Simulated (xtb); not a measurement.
Someone meant to run GFN2-xTB (xtb) on O (SMILES [O]), triplet.

The xtb input:
```
$ xtb mol.xyz --gfn 2 --uhf 2 --json

# file mol.xyz
1

O      0.00000000     0.00000000     0.00000000

# file .CHRG
1
```

Output, abridged:

```
   ID    Z sym.   atoms
    1    8 O      1

           -------------------------------------------------
          |                Calculation Setup                |
           -------------------------------------------------

           -------------------------------------------------
          |                 G F N 2 - x T B                 |
           -------------------------------------------------

          ...................................................
          :                      SETUP                      :
          :.................................................:
          :  # basis functions                   4          :
          :  # atomic orbitals                   4          :
          :  # shells                            2          :
          :  # electrons                         5          :
          :  max. iterations                   250          :
          :  Hamiltonian                  GFN2-xTB          :
          :  restarted?                      false          :
          :  GBSA solvation                  false          :
          :  PC potential                    false          :
          :  electronic temp.          300.0000000     K    :
          :  accuracy                    1.0000000          :
          :  -> integral cutoff          0.2500000E+02      :
          :  -> integral neglect         0.1000000E-07      :
          :  -> SCF convergence          0.1000000E-05 Eh   :
          :  -> wf. convergence          0.1000000E-03 e    :
          :  Broyden damping             0.4000000          :
          :  net charge                          1          :
          :  unpaired electrons                  2          :
          ...................................................

 iter      E             dE          RMSdq      gap      omega  full diag
   1     -2.9485381 -0.294854E+01  0.471E+00    0.00       0.0  T
   2     -2.9485381  0.000000E+00  0.377E+00    0.00       0.0  T
   3     -2.9485381  0.000000E+00  0.290E+00    0.00       0.0  T
   4     -2.9485381  0.000000E+00  0.232E+00    0.00       0.0  T
   5     -2.9485381  0.000000E+00  0.186E+00    0.00       0.0  T
   6     -2.9485381  0.000000E+00  0.149E+00    0.00       0.0  T
   7     -2.9485381  0.000000E+00  0.119E+00    0.00       0.0  T
   8     -2.9485381  0.000000E+00  0.952E-01    0.00       0.0  T
   9     -2.9485381  0.000000E+00  0.761E-01    0.00       0.0  T
[...]
         :: total energy              -2.948538063155 Eh    ::
[...]
         :: total charge               1.000000000000 e     ::
         :::::::::::::::::::::::::::::::::::::::::::::::::::::

           -------------------------------------------------
          |                Property Printout                |
           -------------------------------------------------

    * Orbital Energies and Occupations

         #    Occupation            Energy/Eh            Energy/eV
      -------------------------------------------------------------
         1        2.0000           -1.2291573             -33.4471
         2        1.0000           -1.0634191             -28.9371
         3        1.0000           -1.0634191             -28.9371 (HOMO)
         4        1.0000           -1.0634191             -28.9371 (LUMO)
      -------------------------------------------------------------
                  HL-Gap            0.0000000 Eh            0.0000 eV
             Fermi-level           -1.0634191 Eh          -28.9371 eV

     #   Z          covCN         q      C6AA      α(0)
     1   8 O        0.000     1.000     6.748     3.422

 Mol. C6AA /au·bohr⁶  :          6.748463
 Mol. C8AA /au·bohr⁸  :        136.187665
 Mol. α(0) /au        :          3.421607

Wiberg/Mayer (AO) data.
largest (>0.10) Wiberg bond orders for each atom

 ---------------------------------------------------------------------------
     #   Z sym  total        # sym  WBO       # sym  WBO       # sym  WBO
 ---------------------------------------------------------------------------
     1   8 O    0.000
 ---------------------------------------------------------------------------

molecular dipole:
                 x           y           z       tot (Debye)
 q only:        0.000       0.000       0.000
   full:        0.000       0.000       0.000       0.000
molecular quadrupole (traceless):
                xx          xy          yy          xz          yz          zz
 q only:        0.000       0.000       0.000       0.000       0.000       0.000
  q+dip:        0.000       0.000       0.000       0.000       0.000       0.000
   full:       -0.000       0.000       0.000       0.000       0.000       0.000

           -------------------------------------------------
          | TOTAL ENERGY               -2.948538063155 Eh   |
          | GRADIENT NORM               0.000000000000 Eh/α |
          | HOMO-LUMO GAP               0.000000000000 eV   |
           -------------------------------------------------

normal termination of xtb
```

Find the mistake and give the fix.

A .CHRG file left from another job sets the charge, as no --chrg was typed. The run ends without an error, but with the wrong result: -2.94854 Eh against -3.76761 Eh for the correct input (514.0 kcal/mol). Signs: net charge 1 in place of 0, so the run is on O⁺, and 5 valence electrons, an odd count that cannot give a triplet. Mend: delete the file or type --chrg.
```diff
-$ xtb mol.xyz --gfn 2 --uhf 2 --json
+$ xtb mol.xyz --gfn 2 --chrg 0 --uhf 2 --json
-# file .CHRG
-1
-
```
